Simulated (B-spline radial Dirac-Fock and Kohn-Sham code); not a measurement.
# Magnetic form factor of the 3d shell of Hs⁸⁴⁺

System: the Hs⁸⁴⁺ ion, configuration [Ar] 3d6 (predicted ground configuration).

Level of theory: Dirac-Fock orbitals of the configuration average with a finite nucleus; an atomic code on a B-spline grid. ⟨j_K⟩ is the integral of the 3d radial density with the spherical Bessel function j_K(4πsr), s = sin θ/λ.

```
s (Å⁻¹)    ⟨j0⟩    ⟨j2⟩    ⟨j4⟩
      0  1.0000  0.0000  0.0000
   0.05  0.9998  0.0001  0.0000
    0.1  0.9990  0.0004  0.0000
   0.15  0.9978  0.0009  0.0000
    0.2  0.9961  0.0016  0.0000
   0.25  0.9939  0.0024  0.0000
    0.3  0.9912  0.0035  0.0000
   0.35  0.9881  0.0048  0.0000
    0.4  0.9844  0.0062  0.0000
   0.45  0.9804  0.0078  0.0000
    0.5  0.9758  0.0096  0.0000
    0.6  0.9653  0.0138  0.0001
    0.7  0.9531  0.0186  0.0001
    0.8  0.9392  0.0240  0.0002
    0.9  0.9237  0.0300  0.0004
      1  0.9067  0.0365  0.0006
    1.1  0.8882  0.0436  0.0008
    1.2  0.8684  0.0510  0.0012
    1.4  0.8253  0.0670  0.0021
    1.6  0.7781  0.0840  0.0034
```

Radial moments of the shell: ⟨r²⟩ = 0.01330, ⟨r⁴⟩ = 0.0002970, ⟨r⁶⟩ = 1.000e-05 in powers of bohr.

Values without a named source are computed, but for edge energies of neutral atoms, which are taken from tables.
